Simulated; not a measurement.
## Nudged elastic band run: H₈NPSi₂

Input:

```yaml
crystal:
  periodic: [false, false, false]
  atoms:
    - { symbol: Si, position_ang: [-0.716111, 2.037068, -0.072866] }
    - { symbol: "N", position_ang: [-0.596003, 0.405191, 0.52291] }
    - { symbol: Si, position_ang: [0.744039, -0.692877, 0.382416] }
    - { symbol: P, position_ang: [-0.036987, -2.721359, -0.249926] }
    - { symbol: H, position_ang: [-0.234463, 3.07791, 0.885031] }
    - { symbol: H, position_ang: [0.102077, 2.141375, -1.310214] }
    - { symbol: H, position_ang: [-2.143968, 2.339308, -0.374645] }
    - { symbol: H, position_ang: [-1.356568, 0.098134, 1.124328] }
    - { symbol: H, position_ang: [1.464093, -0.927513, 1.671063] }
    - { symbol: H, position_ang: [1.692648, -0.062124, -0.576391] }
    - { symbol: H, position_ang: [1.249473, -3.330681, -0.327206] }
    - { symbol: H, position_ang: [-0.091331, -2.419633, -1.6406] }
basis:
  gaussian: { orbitals: "6-31G*" }
hamiltonian:
  xc: r2scan
neb:
  order_check: false
  images: 7
  f_tol: 0.05
  max_iterations: 42
  final_atoms:
    - { symbol: Si, position_ang: [-0.79853276, 1.72322768, -0.1832854] }
    - { symbol: "N", position_ang: [-0.12180007, 0.49138435, 0.84504826] }
    - { symbol: Si, position_ang: [1.10579551, -0.67044871, 0.42609314] }
    - { symbol: P, position_ang: [0.51006266, -2.4886754, -0.79295854] }
    - { symbol: H, position_ang: [-1.09736652, 2.94896924, 0.60857215] }
    - { symbol: H, position_ang: [0.21629919, 2.01842771, -1.22885565] }
    - { symbol: H, position_ang: [-2.06536238, 1.31741857, -0.86336591] }
    - { symbol: H, position_ang: [-0.63707528, 0.28577124, 1.69724466] }
    - { symbol: H, position_ang: [1.68590183, -1.19708507, 1.69302949] }
    - { symbol: H, position_ang: [2.14628622, 0.0302989, -0.37339863] }
    - { symbol: H, position_ang: [-0.6567073, -2.77341057, -0.02364108] }
    - { symbol: H, position_ang: [-0.21060211, -1.74107895, -1.77058249] }
  initial_path:
    images:
      - { positions_ang: [[-0.716111, 2.037068, -0.072866], [-0.596003, 0.405191, 0.52291], [0.744039, -0.692877, 0.382416], [-0.036987, -2.721359, -0.249926], [-0.234463, 3.07791, 0.885031], [0.102077, 2.141375, -1.310214], [-2.143968, 2.339308, -0.374645], [-1.356568, 0.098134, 1.124328], [1.464093, -0.927513, 1.671063], [1.692648, -0.062124, -0.576391], [1.249473, -3.330681, -0.327206], [-0.091331, -2.419633, -1.6406]] }
      - { positions_ang: [[-0.67846798, 1.99666772, -0.04184886], [-0.64064624, 0.36711706, 0.33764795], [0.73150249, -0.64381143, 0.27901927], [0.06805412, -2.69986794, -0.25613098], [-0.22349651, 2.84490201, 1.01943716], [0.16099756, 2.2364221, -1.21423017], [-2.09097012, 2.38203584, -0.31652848], [-1.36597355, 0.04638268, 0.95475115], [1.40509811, -0.76153647, 1.603697], [1.69035823, -0.06014411, -0.68963926], [1.28416568, -3.29859203, -0.14524572], [-0.26372278, -2.46477643, -1.49702906]] }
      - { positions_ang: [[-0.64082496, 1.95626744, -0.01083171], [-0.68528948, 0.32904312, 0.1523859], [0.71896598, -0.59474586, 0.17562254], [0.17309524, -2.67837689, -0.26233595], [-0.21253002, 2.61189403, 1.15384331], [0.21991811, 2.33146919, -1.11824635], [-2.03797224, 2.42476368, -0.25841195], [-1.3753791, -0.00536864, 0.7851743], [1.34610321, -0.59555993, 1.53633099], [1.68806846, -0.05816422, -0.80288752], [1.31885835, -3.26650306, 0.03671456], [-0.43611456, -2.50991986, -1.35345812]] }
      - { positions_ang: [[-0.60318194, 1.91586717, 0.02018543], [-0.72993272, 0.29096918, -0.03287614], [0.70642947, -0.54568029, 0.07222581], [0.27813636, -2.65688583, -0.26854093], [-0.20156353, 2.37888604, 1.28824947], [0.27883867, 2.42651629, -1.02226252], [-1.98497437, 2.46749153, -0.20029543], [-1.38478464, -0.05711996, 0.61559745], [1.28710832, -0.4295834, 1.46896499], [1.68577869, -0.05618434, -0.91613578], [1.35355103, -3.23441409, 0.21867485], [-0.60850635, -2.55506329, -1.20988718]] }
      - { positions_ang: [[-0.56553892, 1.87546689, 0.05120258], [-0.77457596, 0.25289524, -0.21813819], [0.69389296, -0.49661472, -0.03117092], [0.38317748, -2.63539478, -0.27474591], [-0.19059704, 2.14587805, 1.42265562], [0.33775922, 2.52156338, -0.9262787], [-1.93197649, 2.51021937, -0.1421789], [-1.39419019, -0.10887128, 0.44602059], [1.22811343, -0.26360686, 1.40159898], [1.68348893, -0.05420445, -1.02938405], [1.3882437, -3.20232512, 0.40063513], [-0.78089813, -2.60020672, -1.06631624]] }
      - { positions_ang: [[-0.62378738, 1.83740709, -0.00741942], [-0.61138199, 0.31251752, 0.04765842], [0.7968686, -0.54007322, 0.0831451], [0.41489877, -2.59871493, -0.40429907], [-0.41728941, 2.34665085, 1.21913476], [0.30739422, 2.39577947, -1.00192294], [-1.96532296, 2.21201917, -0.32247565], [-1.20491146, -0.01021065, 0.75882661], [1.34256053, -0.49697641, 1.47445661], [1.79918825, -0.03307861, -0.86538769], [0.87700595, -3.09509648, 0.29456608], [-0.63832412, -2.38542478, -1.2423828]] }
      - { positions_ang: [[-0.68203584, 1.79934729, -0.06604141], [-0.44818802, 0.3721398, 0.31345503], [0.89984424, -0.58353171, 0.19746111], [0.44662007, -2.56203509, -0.53385222], [-0.64398178, 2.54742365, 1.01561389], [0.27702921, 2.26999555, -1.07756717], [-1.99866943, 1.91381897, -0.50277241], [-1.01563274, 0.08844998, 1.07163262], [1.45700763, -0.73034597, 1.54731423], [1.91488757, -0.01195278, -0.70139134], [0.3657682, -2.98786784, 0.18849703], [-0.49575012, -2.17064284, -1.41844936]] }
      - { positions_ang: [[-0.7402843, 1.76128749, -0.12466341], [-0.28499404, 0.43176208, 0.57925165], [1.00281987, -0.62699021, 0.31177713], [0.47834137, -2.52535525, -0.66340538], [-0.87067415, 2.74819644, 0.81209302], [0.2466642, 2.14421163, -1.15321141], [-2.0320159, 1.61561877, -0.68306916], [-0.82635401, 0.18711061, 1.38443864], [1.57145473, -0.96371552, 1.62017186], [2.03058689, 0.00917306, -0.53739498], [-0.14546955, -2.88063921, 0.08242798], [-0.35317611, -1.95586089, -1.59451592]] }
      - { positions_ang: [[-0.79853276, 1.72322768, -0.1832854], [-0.12180007, 0.49138435, 0.84504826], [1.10579551, -0.67044871, 0.42609314], [0.51006266, -2.4886754, -0.79295854], [-1.09736652, 2.94896924, 0.60857215], [0.21629919, 2.01842771, -1.22885565], [-2.06536238, 1.31741857, -0.86336591], [-0.63707528, 0.28577124, 1.69724466], [1.68590183, -1.19708507, 1.69302949], [2.14628622, 0.0302989, -0.37339863], [-0.6567073, -2.77341057, -0.02364108], [-0.21060211, -1.74107895, -1.77058249]] }
```

Launched with:

```bash
$ dft run input.yaml --threads 2 --pin off --max-ram 3072MiB --backend cpu --events-out ev --progress --plain --runs-dir out
```

Output, in part (warnings, iteration lines, the closing report on the highest movable image, with atoms numbered from 0):

```
NEB end point (image 0): max|allowed force component| = 1.080e-2 eV/Å (the criterion of neb.relax_end_points is 1.000e-2)
NEB end point (image 8): max|allowed force component| = 4.650e-3 eV/Å (the criterion of neb.relax_end_points is 1.000e-2)
NEB iter   1: max|band force component| = 5.234e1 eV/Å  barrier→ = 13.7084 eV  barrier← = 13.7317 eV  Δτ_max = 0.2000 Å  (235 SCF iters)
NEB iter   2: max|band force component| = 1.066e1 eV/Å  barrier→ = 2.9025 eV  barrier← = 2.9258 eV  Δτ_max = 0.1996 Å  (200 SCF iters)
NEB iter   3: max|band force component| = 6.358e0 eV/Å  barrier→ = 1.4543 eV  barrier← = 1.4776 eV  Δτ_max = 0.2000 Å  (189 SCF iters)
NEB iter   4: max|band force component| = 2.071e0 eV/Å  barrier→ = 0.7765 eV  barrier← = 0.7997 eV  Δτ_max = 0.1999 Å  (191 SCF iters)
NEB iter   5: max|band force component| = 9.172e-1 eV/Å  barrier→ = 0.8979 eV  barrier← = 0.9211 eV  Δτ_max = 0.1607 Å  (192 SCF iters)
NEB iter   6: max|band force component| = 7.013e-1 eV/Å  barrier→ = 0.9966 eV  barrier← = 1.0198 eV  Δτ_max = 0.1149 Å  (194 SCF iters)
NEB iter   7: max|band force component| = 6.913e-1 eV/Å  barrier→ = 0.8768 eV  barrier← = 0.9000 eV  CI = image 3  Δτ_max = 0.1980 Å  (195 SCF iters)
NEB iter   8: max|band force component| = 4.595e-1 eV/Å  barrier→ = 0.9085 eV  barrier← = 0.9318 eV  CI = image 3  Δτ_max = 0.1495 Å  (191 SCF iters)
NEB iter   9: max|band force component| = 2.378e-1 eV/Å  barrier→ = 0.8922 eV  barrier← = 0.9155 eV  CI = image 3  Δτ_max = 0.0916 Å  (190 SCF iters)
NEB iter  10: max|band force component| = 1.768e-1 eV/Å  barrier→ = 0.8860 eV  barrier← = 0.9093 eV  CI = image 3  Δτ_max = 0.2000 Å  (186 SCF iters)
NEB iter  11: max|band force component| = 6.536e-1 eV/Å  barrier→ = 0.8769 eV  barrier← = 0.9002 eV  CI = image 3  Δτ_max = 0.1007 Å  (190 SCF iters)
NEB iter  12: max|band force component| = 1.546e-1 eV/Å  barrier→ = 0.8731 eV  barrier← = 0.8964 eV  CI = image 3  Δτ_max = 0.1168 Å  (191 SCF iters)
NEB iter  13: max|band force component| = 2.079e-1 eV/Å  barrier→ = 0.8724 eV  barrier← = 0.8957 eV  CI = image 3  Δτ_max = 0.0597 Å  (185 SCF iters)
NEB iter  14: max|band force component| = 7.295e-2 eV/Å  barrier→ = 0.8722 eV  barrier← = 0.8955 eV  CI = image 3  Δτ_max = 0.0650 Å  (183 SCF iters)
NEB iter  15: max|band force component| = 3.162e-2 eV/Å  barrier→ = 0.8720 eV  barrier← = 0.8953 eV  CI = image 3  Δτ_max = 0.0112 Å  (183 SCF iters)
NEB iter  16: max|band force component| = 3.194e-2 eV/Å  barrier→ = 0.8719 eV  barrier← = 0.8952 eV  CI = image 3  Δτ_max = 0.0000 Å  (211 SCF iters)
Total energy: -26659.80668838 eV, -979.7298251320 hartree
Atom 0 at    -0.765949     2.112844     0.042170 Å, force    -0.003322    -0.003005     0.000958 eV/Å
Atom 1 at    -0.466118     0.456654     0.496433 Å, force     0.013517    -0.001903    -0.003076 eV/Å
Atom 2 at     0.897071    -0.548542     0.127552 Å, force    -0.003591     0.001990     0.001663 eV/Å
Atom 3 at     0.350146    -2.578658    -0.473353 Å, force    -0.001966     0.000510     0.000358 eV/Å
Atom 4 at    -0.639135     3.064139     1.185032 Å, force     0.000637     0.001823    -0.000418 eV/Å
Atom 5 at     0.234750     2.477421    -0.993157 Å, force    -0.000190     0.000529    -0.002838 eV/Å
Atom 6 at    -2.142851     2.269836    -0.507344 Å, force    -0.000342    -0.002812     0.001192 eV/Å
Atom 7 at    -1.167479     0.018602     1.089879 Å, force    -0.005434     0.001333     0.000692 eV/Å
Atom 8 at     1.784307    -0.882543     1.279636 Å, force    -0.000651    -0.002483     0.000229 eV/Å
Atom 9 at     1.658405     0.203684    -0.901507 Å, force     0.000513     0.001076     0.001487 eV/Å
Atom 10 at     0.759274    -3.693686     0.263483 Å, force    -0.000564     0.000639    -0.002480 eV/Å
Atom 11 at    -0.425521    -2.954951    -1.574923 Å, force     0.001394     0.002304     0.002235 eV/Å
Dipole moment:    -0.158900    -0.032511     0.117354 e Å
```

It converged. The band force fell under the threshold earlier too, but the program's further tests of the path sent the band on. A vibrational analysis at the climbing image gives one clearly imaginary mode, 642i cm⁻¹: a first-order saddle point.

Final band (atoms are numbered from 1 in the order of the input):

```json
{"image": "0", "path coordinate (Å)": "0.00", "energy (eV)": "0.00", "height of P4 over the plane of its neighbours (Å)": "-0.84"}
{"image": "1", "path coordinate (Å)": "0.69", "energy (eV)": "0.00", "height of P4 over the plane of its neighbours (Å)": "-0.84"}
{"image": "2", "path coordinate (Å)": "1.39", "energy (eV)": "0.11", "height of P4 over the plane of its neighbours (Å)": "-0.70"}
{"image": "3", "path coordinate (Å)": "2.08", "energy (eV)": "0.87", "height of P4 over the plane of its neighbours (Å)": "0.00"}
{"image": "4", "path coordinate (Å)": "2.80", "energy (eV)": "0.11", "height of P4 over the plane of its neighbours (Å)": "0.72"}
{"image": "5", "path coordinate (Å)": "3.52", "energy (eV)": "0.00", "height of P4 over the plane of its neighbours (Å)": "0.84"}
{"image": "6", "path coordinate (Å)": "4.24", "energy (eV)": "-0.01", "height of P4 over the plane of its neighbours (Å)": "0.85"}
{"image": "7", "path coordinate (Å)": "4.97", "energy (eV)": "-0.02", "height of P4 over the plane of its neighbours (Å)": "0.85"}
{"image": "8", "path coordinate (Å)": "5.69", "energy (eV)": "-0.02", "height of P4 over the plane of its neighbours (Å)": "0.85"}
```

Run time: 6.4 min on 2 threads of Intel(R) Xeon(R) Platinum 8175M CPU @ 2.50GHz (Skylake/Cascade Lake), on a shared host, peak memory 0.19 GiB.
